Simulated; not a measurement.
The numbers below are computed, except where a source is named.
Task: The radon ion Rn+, configuration [Hg] 6p5. Code: a radial shooting solver on a logarithmic mesh with Libxc functionals. Model: Dirac Kohn-Sham, PBE, spin-unpolarised, spherical densities, point nucleus; open shells fill j = l - 1/2 first.

Spin-orbit splittings of the eigenvalues, e(l+1/2) - e(l-1/2), with zeta = 2 splitting/(2l+1) and mean radii in bohr:

shell  occ.  splitting (eV)  zeta (eV)  <r> j=l-1/2  <r> j=l+1/2
2p        6            2752       1834      0.05102      0.06045
3p        6           622.4      414.9       0.1532       0.1703
3d       10           130.2      52.10       0.1475       0.1526
4p        6           156.4      104.3       0.3563       0.3915
4d       10               ?          ?       0.3924       0.4034
4f       14           7.040      2.011       0.4044       0.4102
5p        6           32.69      21.79       0.8115       0.8956
5d       10           4.423      1.769        1.057        1.092
6p        5           3.935      2.623        2.154        2.443

Estimate the 4d splitting.

Result: 29.13 eV (zeta = 11.65 eV).

Cost: the run behind this took 0.25 s of wall time on one thread (processor not recorded).
